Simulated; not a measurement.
P I, 15 electrons, occupied as [Ne] 3s2 3p3 (the NIST ground configuration).

Method: scalar-relativistic Kohn-Sham, PBEsol, spin-polarised, spherical densities, finite nucleus; open shells are filled with parallel spins first; Fermi nuclear charge, rms radius 3.1889 fm; computed with a radial shooting solver on a logarithmic mesh with Libxc functionals.

Energy parts (eV):
total: -9289.445
kinetic: 9316.911
electron-nucleus: -22176.714
Hartree: 4181.806
exchange-correlation: -611.448

Orbitals (lengths in bohr, moments of r in powers of bohr):
orbital,occ.,eigenvalue (eV),<1/r>
1s up,1,-2079.883,14.63
1s down,1,-2079.573,14.63
2s up,1,-173.2342,2.818
2s down,1,-172.9140,2.817
2p up,3,-124.0504,2.708
2p down,3,-123.6139,2.708
3s up,1,-14.7417,0.7217
3s down,1,-12.0349,0.7219
3p up,3,-6.2423,0.5815
3p down,0,-3.7137,0.5587

The highest occupied level is 3p up at -6.242 eV. Spin moment in Bohr magnetons: 3. Summed over all electrons, <r^2> = 30.28 bohr^2, which gives a Langevin (diamagnetic) susceptibility term of -24 x 10^-6 cm^3/mol. The spin density at the nucleus is -0.2253 e/bohr^3 (1s -0.2080, 2s 0.0723, 3s -0.0895). The density falls to 0.001 e/bohr^3 at r = 4.22 bohr.

The run behind this took 0.16 s on one thread of Arm Neoverse N1. The host was shared, so the time is rough.
